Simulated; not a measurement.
The numbers below are computed, except where a source is named.
Hg II, 79 electrons, occupied as [Xe] 4f14 5d10 6s1 (the NIST ground configuration).

Level of theory: non-relativistic Kohn-Sham, BLYP, spin-unpolarised, spherical densities, point nucleus; relativity is left out, which matters for an element this heavy (a radial shooting solver on a logarithmic mesh with Libxc functionals).

Energy parts (eV):
total: -501050.58
kinetic: 500948.46
electron-nucleus: -1192514.44
Hartree: 200025.85
exchange-correlation: -9510.45

Orbitals (lengths in bohr, moments of r in powers of bohr; r(90%) holds 90 % of the orbital's charge):
orbital,occ.,eigenvalue (eV),<r>,r(90%)
1s,2,-75034.70,0.01892,0.0336
2s,2,-12568.05,0.07966,0.122
2p,6,-12090.49,0.06730,0.109
3s,2,-2964.846,0.2008,0.293
3p,6,-2738.895,0.1912,0.285
3d,10,-2317.062,0.1669,0.258
4s,2,-640.9304,0.4412,0.631
4p,6,-542.8973,0.4448,0.643
4d,10,-362.3624,0.4515,0.672
4f,14,-119.5220,0.4715,0.750
5s,2,-101.1387,1.000,1.43
5p,6,-69.5069,1.084,1.57
5d,10,-20.1829,1.445,2.23
6s,1,-12.2995,2.854,4.19

The highest occupied level is 6s at -12.300 eV. Summed over all electrons, <r^2> = 52.63 bohr^2, which gives a Langevin (diamagnetic) susceptibility term of -41.7 x 10^-6 cm^3/mol. The density falls to 0.001 e/bohr^3 at r = 4.03 bohr. Virial ratio -V/T = 2.00020. The electron density at the nucleus is 3.676e+05 e/bohr^3. For comparison, the ionisation energy in NIST's Atomic Spectra Database is 18.757 eV (measured). In exact Kohn-Sham theory the highest level is minus the ionisation energy, but local and semilocal functionals leave it too shallow, through self-interaction and a potential that decays too fast; potentials with the right tail come closer.

Beside tabulated values, note that spin-unpolarised runs miss the spin-polarisation part of the exchange energy of open shells.

Time and hardware: the run behind this took 0.16 s of wall time on one thread (processor not recorded).
